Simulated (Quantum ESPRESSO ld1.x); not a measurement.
Input file for ld1.x (Quantum ESPRESSO 7.5):

```
 &input
    atom='Br',
    iswitch=1,
    rel=2,
    dft='PBE',
    config='[Ar] 4s1 3d0 4p0 5s0',
    rel_dist='energy',
    verbosity='high',
    lsmall=.true.,
    prefix='ld1',
    max_out_wfc=37,
    file_charge='ld1.rho',
 /
```

Output (excerpt):

```
     Program LD1 v.7.5 starts

     --------------------------- All-electron run ----------------------------

     dirac relativistic calculation

     atomic number is 35.00
     dft =PBE   lsd =0 sic =0 latt =0  beta=0.20 tr2=1.0E-14
     Exchange-correlation= PBE
                           (   1   4   3   4   0   0   0)
     mesh =2021 r(mesh) =  99.94819 a.u. xmin = -8.00 dx = 0.00800
     1 Ry =  13.60569312 eV, c = 137.03599908

     n l j   nl                  e(Ry)          e(Ha)          e(eV)
     Spin orbit split results
     1 0 0.5 1S 1( 2.00)   -1021.886641416    -510.943320708 -13903.4760496
     2 0 0.5 2S 1( 2.00)    -171.018665586     -85.509332793  -2326.8274823
     2 1 0.5 2P 1( 2.00)    -158.505243012     -79.252621506  -2156.5736948
     2 1 1.5 2P 1( 4.00)    -154.992256521     -77.496128260  -2108.7770787
     3 0 0.5 3S 1( 2.00)     -53.926775547     -26.963387773   -733.7111592
     3 1 0.5 3P 1( 2.00)     -49.626733333     -24.813366667   -675.2061044
     3 1 1.5 3P 1( 4.00)     -48.925512498     -24.462756249   -665.6655089
     4 0 0.5 4S 1( 1.00)     -25.031683246     -12.515841623   -340.5734006
     3 2 1.5 3D 1( 0.00)     -42.135825960     -21.067912980   -573.2871175
     3 2 2.5 3D 1( 0.00)     -41.995708900     -20.997854450   -571.3807278
     4 1 0.5 4P 1( 0.00)     -23.381130739     -11.690565369   -318.1164897
     4 1 1.5 4P 1( 0.00)     -23.163365442     -11.581682721   -315.1536419
     5 0 0.5 5S 1( 0.00)     -14.478577703      -7.239288852   -196.9910851
     Averaged results
     1 0     1S 1( 2.00)   -1021.886641416    -510.943320708 -13903.4760496
     2 0     2S 1( 2.00)    -171.018665586     -85.509332793  -2326.8274823
     2 1     2P 1( 6.00)    -156.163252018     -78.081626009  -2124.7092840
     3 0     3S 1( 2.00)     -53.926775547     -26.963387773   -733.7111592
     3 1     3P 1( 6.00)     -49.159252776     -24.579626388   -668.8457074
     4 0     4S 1( 1.00)     -25.031683246     -12.515841623   -340.5734006
     3 2     3D 1( 0.00)     -42.051755724     -21.025877862   -572.1432837
     4 1     4P 1( 0.00)     -23.235953874     -11.617976937   -316.1412578
     5 0     5S 1( 0.00)     -14.478577703      -7.239288852   -196.9910851

     final scf error:  3.9E-15 reached in  19 iterations

     Etot =   -4936.803369 Ry,   -2468.401684 Ha,  -67168.631642 eV

     Ekin =    5072.812460 Ry,    2536.406230 Ha,   69019.129606 eV
     Encl =  -11093.296610 Ry,   -5546.648305 Ha, -150931.989404 eV
     Eh   =    1229.349976 Ry,     614.674988 Ha,   16726.158521 eV
     Exc  =    -145.669195 Ry,     -72.834598 Ha,   -1981.930366 eV

     normalization and overlap integrals

     s(1S/1S) =  1.000000  <r> =   0.0428  <r2> =    0.0025  r(max) =   0.0279
     LC norm =  0.98390078 + SC norm =  0.01609922 =  1.00000000
     s(2S/2S) =  1.000000  <r> =   0.1881  <r2> =    0.0417  r(max) =   0.1596
     LC norm =  0.99678176 + SC norm =  0.00321824 =  1.00000000
     s(2P/2P) =  1.000000  <r> =   0.1618  <r2> =    0.0320  r(max) =   0.1255
     LC norm =  0.99680229 + SC norm =  0.00319771 =  1.00000000
     s(2P/2P) =  1.000000  <r> =   0.1656  <r2> =    0.0334  r(max) =   0.1286
     LC norm =  0.99687487 + SC norm =  0.00312513 =  1.00000000
     s(3S/3S) =  1.000000  <r> =   0.4918  <r2> =    0.2754  r(max) =   0.4550
     LC norm =  0.99899545 + SC norm =  0.00100455 =  1.00000000
     s(3P/3P) =  1.000000  <r> =   0.4808  <r2> =    0.2669  r(max) =   0.4372
     LC norm =  0.99903176 + SC norm =  0.00096824 =  1.00000000
     s(3P/3P) =  1.000000  <r> =   0.4874  <r2> =    0.2741  r(max) =   0.4443
     LC norm =  0.99904800 + SC norm =  0.00095200 =  1.00000000
     s(4S/4S) =  1.000000  <r> =   1.0003  <r2> =    1.1224  r(max) =   0.9808
     LC norm =  0.99958296 + SC norm =  0.00041704 =  1.00000000
     s(3D/3D) =  1.000000  <r> =   0.4441  <r2> =    0.2303  r(max) =   0.3666
     LC norm =  0.99913297 + SC norm =  0.00086703 =  1.00000000
     s(3D/3D) =  1.000000  <r> =   0.4461  <r2> =    0.2322  r(max) =   0.3696
     LC norm =  0.99913742 + SC norm =  0.00086258 =  1.00000000
     s(4P/4P) =  1.000000  <r> =   1.0136  <r2> =    1.1599  r(max) =   0.9967
     LC norm =  0.99960016 + SC norm =  0.00039984 =  1.00000000
     s(4P/4P) =  1.000000  <r> =   1.0233  <r2> =    1.1819  r(max) =   1.0047
     LC norm =  0.99960487 + SC norm =  0.00039513 =  1.00000000
     s(5S/5S) =  1.000000  <r> =   1.6873  <r2> =    3.1821  r(max) =   1.7448
     LC norm =  0.99976735 + SC norm =  0.00023265 =  1.00000000

     LC charge = 18.93429848 + SC charge =  0.06570152 = 19.00000000

     ------------------------ End of All-electron run ------------------------
```

Run on one thread of a shared host, so times are rough (Intel(R) Xeon(R) Processor @ 2.60GHz): 0.64 s of CPU time, 0.75 s wall, 19 iterations on 2021 mesh points.
